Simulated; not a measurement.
Isomers of C3H3FOSe, relaxed with PBE0-D4/def2-TZVP; electronic energies, one conformer each and not always the lowest. Functionals use def2-TZVPP; CBS adds triple-zeta CCSD(T) − MP2 to the MP2 limit of def2-TZVPP and def2-QZVPP.

Outer-core shells of Se are correlated without core-valence functions. Scalar relativity is left out up to krypton. Spin–orbit coupling is left out.

Order them by energy at frozen-core CCSD(T)/CBS, lowest first. (An estimate is asked.)
A. `CC1(F)OC1=[Se]`
B. `OC1(F)C=C[Se]1`
C. `FC1OCC1=[Se]`
D. `F/C([SeH])=C1/CO1`

B (0.0 kcal/mol), A (6.0 kcal/mol), C (11.8 kcal/mol), D (33.0 kcal/mol).

How do MP2/CBS(def2), B3LYP, ωB97M-V, B2PLYP place them (kcal/mol, against `OC1(F)C=C[Se]1`)? (Best estimate.)

The program gave:
```tsv
isomer	MP2/CBS(def2)	B3LYP	ωB97M-V	B2PLYP
`F/C([SeH])=C1/CO1`	34.5	27.5	30.2	29.9
`FC1OCC1=[Se]`	13.1	10.8	12.2	10.8
`CC1(F)OC1=[Se]`	4.7	2.2	5.0	2.4
```

B3LYP here is the variant with VWN-RPA as its local correlation; programs differ in this.

Wall-clock times of runs on species here (9 atoms): PBE0-D4/def2-TZVPP single point (4 runs), 1.3 to 4.2 s each; CCSD(T)/def2-TZVPP single point (4 runs), 78 s to 6.4 min each. They ran on 4 threads of various AMD EPYC and Arm Neoverse processors. The hosts were shared, so the times are rough. The program was a development build.
